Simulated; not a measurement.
Species: Ar V. Configuration: [He] 2s2 2p5 3s2 3p2 4s1 (not the ground configuration). Method: Dirac Kohn-Sham, LDA (Slater exchange, Perdew-Wang correlation), spin-unpolarised, spherical densities, finite nucleus; open shells fill j = l - 1/2 first; Fermi nuclear charge, rms radius 3.4274 fm; computed with a radial shooting solver on a logarithmic mesh with Libxc functionals.

X-ray form factor f0, the Fourier transform of the density (f0(0) = 14):

| sin(theta)/lambda (1/angstrom) | f0 (electrons) |
|---|---|
| 0.05 | 13.718 |
| 0.1 | 12.984 |
| 0.15 | 12.039 |
| 0.2 | 11.090 |
| 0.25 | 10.229 |
| 0.3 | 9.462 |
| 0.4 | 8.159 |
| 0.5 | 7.137 |
| 0.6 | 6.362 |
| 0.8 | 5.201 |
| 1 | 4.203 |
| 1.25 | 3.146 |
| 1.5 | 2.389 |
| 2 | 1.612 |

Run time: the calculation behind this took 0.09 s (wall time) on one thread (processor not recorded).
